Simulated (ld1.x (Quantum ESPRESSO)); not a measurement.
LDA (PZ) ultrasoft dataset for B (Z = 5), scalar-relativistic all-electron reference.

Input for ld1.x (Quantum ESPRESSO) 7.5:

```
&input
   title='B', zed=5., rel=1, dft='PZ', iswitch=3,
   config='[He] 2s2 2p1 3d-2',
   nld=3, rlderiv=4.45, eminld=-3.0, emaxld=5.0, deld=0.02
 /
 &inputp
   pseudotype=3, tm=.true., lloc=-1, rcloc=2.35,
   nlcc=.true., rcore=1.60,
   file_pseudopw='B.UPF', file_wfcaegen='ae.wfc', file_wfcncgen='nc.wfc', file_beta='beta', file_chi='chi', file_wfcusgen='us.wfc'
 /
6
2S  1  0   2.00   0.00  1.30  1.55  0.0
2S  1  0   0.00  -0.25  1.30  1.55  0.0
2P  2  1   1.00   0.00  3.00  4.10  0.0
2P  2  1   0.00   0.15  3.00  4.10  0.0
3D  3  2  -2.00  -0.15  3.10  3.30  0.0
3D  3  2  -2.00   2.40  3.10  3.30  0.0
 &test
   configts(1)='2s2 2p1'
 /
```

Command:

```bash
ld1.x < B.in > B.out
```

Resulting log (shortened: banner, matrices, multipoles, cross overlaps and the repeated all-electron block are left out):

```
Program LD1 v.7.5
     --------------------------- All-electron run ----------------------------

     B
     scalar relativistic calculation

     atomic number is  5.00
     dft =PZ   lsd =0 sic =0 latt =0  beta=0.20 tr2=1.0E-14
     Exchange-correlation= PZ
                           (   1   1   0   0   0   0   0)
     mesh =1059 r(mesh) = 101.04461 a.u. xmin = -7.00 dx = 0.01250
     1 Ry =  13.60569312 eV, c = 137.03599908

     n l     nl                  e(Ry)          e(Ha)          e(eV)
     1 0     1S 1( 2.00)       -13.1316        -6.5658      -178.6638
     2 0     2S 1( 2.00)        -0.6901        -0.3451        -9.3898
     2 1     2P 1( 1.00)        -0.2734        -0.1367        -3.7204

     final scf error:  2.8E-15 reached in  32 iterations

     Etot =     -48.701118 Ry,     -24.350559 Ha,    -662.612468 eV

     Ekin =      48.362292 Ry,      24.181146 Ha,     658.002502 eV
     Encl =    -113.027233 Ry,     -56.513616 Ha,   -1537.813844 eV
     Eh   =      23.011419 Ry,      11.505709 Ha,     313.086301 eV
     Exc  =      -7.047596 Ry,      -3.523798 Ha,     -95.887428 eV

     normalization and overlap integrals

     s(1S/1S) =  1.000000  <r> =   0.3322  <r2> =    0.1500  r(max) =   0.2129
     s(2S/2S) =  1.000000  <r> =   1.9653  <r2> =    4.6702  r(max) =   1.5152
     s(2P/2P) =  1.000000  <r> =   2.2891  <r2> =    6.8012  r(max) =   1.5536

     ------------------------ End of All-electron run ------------------------

     --------------------- Generating US pseudopotential ---------------------

      Generating local potential from pseudized AE potential:
      Matching radius rcloc =   2.3500

      Local pseudo, rcloc= 2.376 Estimated cut-off energy=     4.26 Ry

      Computing core charge for nlcc:

       r > 1.61 : true rho core
       r < 1.61 : rho core = a sin(br)/r    a=   0.00  b=   1.79

      Integrated core pseudo-charge :   0.00

      Wfc   2S  rcut= 1.304  Using Troullier-Martins method
      Wfc-us  2S rcutus= 1.554  Estimated cut-off energy=    18.49 Ry

      Wfc   2S  rcut= 1.304  Using Troullier-Martins method
      Wfc-us  2S rcutus= 1.554  Estimated cut-off energy=    19.31 Ry

      Wfc   2P  rcut= 2.976  Using Troullier-Martins method
      Wfc-us  2P rcutus= 4.119  Estimated cut-off energy=     4.84 Ry

      Wfc   2P  rcut= 2.976  Using Troullier-Martins method
      Wfc-us  2P rcutus= 4.119  Estimated cut-off energy=     9.57 Ry

      Wfc   3D  rcut= 3.129  Using Troullier-Martins method
      Wfc-us  3D rcutus= 3.289  Estimated cut-off energy=     9.31 Ry

      Wfc   3D  rcut= 3.129  Using Troullier-Martins method
      Wfc-us  3D rcutus= 3.289  Estimated cut-off energy=    18.33 Ry

     ------------------- End of pseudopotential generation -------------------

     Computing logarithmic derivative in   4.46751
     Computing logarithmic derivative in   4.46751
     Computing the partial wave expansion
     R is outside the sphere for l=    0 j= 0.00
     R is outside the sphere for l=    0 j= 0.00
     R is outside the sphere for l=    1 j= 0.00
     R is outside the sphere for l=    1 j= 0.00
     R is outside the sphere for l=    2 j= 0.00
     R is outside the sphere for l=    2 j= 0.00

     ---------------------- Testing the pseudopotential ----------------------

     B
     scalar relativistic calculation

     atomic number is  5.00   valence charge is  3.00
     dft =PZ   lsd =0 sic =0 latt =0  beta=0.20 tr2=1.0E-14
     mesh =1059 r(mesh) = 101.04461 xmin = -7.00 dx = 0.01250

     n l     nl             e AE (Ry)        e PS (Ry)    De AE-PS (Ry)
     1 0     2S   1( 2.00)       -0.69014       -0.69014        0.00000
     2 1     2P   1( 1.00)       -0.27344       -0.27344        0.00000

     eps = 1.9E-16  iter =  3

     Etot =     -48.701118 Ry,     -24.350559 Ha,    -662.612468 eV
     Etotps =    -5.137596 Ry,      -2.568798 Ha,     -69.900554 eV

     Ekin =       1.493206 Ry,       0.746603 Ha,      20.316097 eV
     Encl =      -9.627212 Ry,      -4.813606 Ha,    -130.984896 eV
     Ehrt =       3.951862 Ry,       1.975931 Ha,      53.767822 eV
     Ecxc =      -1.555161 Ry,      -0.777581 Ha,     -21.159045 eV
     (Ecc =      -0.000578 Ry,      -0.000289 Ha,      -0.007861 eV)
     Epseu=       0.599710 Ry,       0.299855 Ha,       8.159468 eV

     ---------------------- End of pseudopotential test ----------------------
```

A Bessel basis up to 400 Ry misses an occupied level by 0.05 Ry, so cutoffs and ghosts were not judged. Its overlap operator is not positive definite in a basis up to 400 Ry (lowest eigenvalue d -1.29), so the file is unfit for use: the generalised eigenproblem breaks down once the basis is large enough, and its test numbers describe a broken file.

Generation and configuration tests took about 0.91 s on one core of a shared server CPU.
